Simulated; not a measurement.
Someone proposes this structure and relaxes it. Ge(CH3)4, start shape: square planar.

```xyz
17

Ge     0.0000     0.0000     0.0000
C      2.0123     0.0000     0.0000
H      2.3761     0.0000     1.0275
H      2.3761    -0.8898    -0.5137
H      2.3761     0.8898    -0.5137
C      0.0000     2.0123     0.0000
H      0.0000     2.3761    -1.0275
H     -0.8898     2.3761     0.5137
H      0.8898     2.3761     0.5137
C     -2.0123     0.0000     0.0000
H     -2.3761     0.0000    -1.0275
H     -2.3761    -0.8898     0.5137
H     -2.3761     0.8898     0.5137
C      0.0000    -2.0123     0.0000
H      0.0000    -2.3761     1.0275
H     -0.8898    -2.3761    -0.5137
H      0.8898    -2.3761    -0.5137
```
Charge 0, spin multiplicity 1.

### Question
What does the optimisation end at, by PBE0/def2-TZVP, restricted?

### Answer
After 7 energy evaluations the energy has fallen by 12.18 kJ/mol and the intended bonds are there, in a shape that is square planar. The end point (C2h): saddle of order 2 or more (706i, 123i, 18i cm⁻¹; values under 40i may be noise). The lowest imaginary mode moves mainly H3, H7, H15, H11, H9. The symmetry of the start probably held the run here.
Followed downhill from there, the structure relaxes by a further 370.6 kJ/mol and now the bonds are those of the previous point, in a shape that is tetrahedral (now against before: C–Ge 1.96 against 2.04 Å; sorted bond angles differing by up to 71°). The end point (Td): minimum.

Final geometry:
```xyz
17

Ge     0.0055     0.0055     0.0000
C      1.6739    -0.0621     1.0276
H      1.7354     0.7808     1.7191
H      1.7318    -0.9852     1.6081
H      2.5388    -0.0220     0.3621
C     -0.0621     1.6738    -1.0276
H      0.7808     1.7354    -1.7192
H     -0.9852     1.7318    -1.6082
H     -0.0221     2.5388    -0.3622
C     -1.5216    -0.0682     1.2275
H     -2.4628    -0.0340     0.6750
H     -1.5021    -0.9901     1.8123
H     -1.5012     0.7759     1.9200
C     -0.0682    -1.5216    -1.2275
H     -0.0340    -2.4628    -0.6749
H     -0.9901    -1.5022    -1.8123
H      0.7759    -1.5013    -1.9199
```

Bonds are judged by distance (1.2 times the sum of covalent radii, 1.32 for bridging hydrogen, 1.5 where pieces are held stiffly; atoms across a flat four-ring of two O, N, S or halogen bridges, and doubly bridged s-block atoms, are not joined).
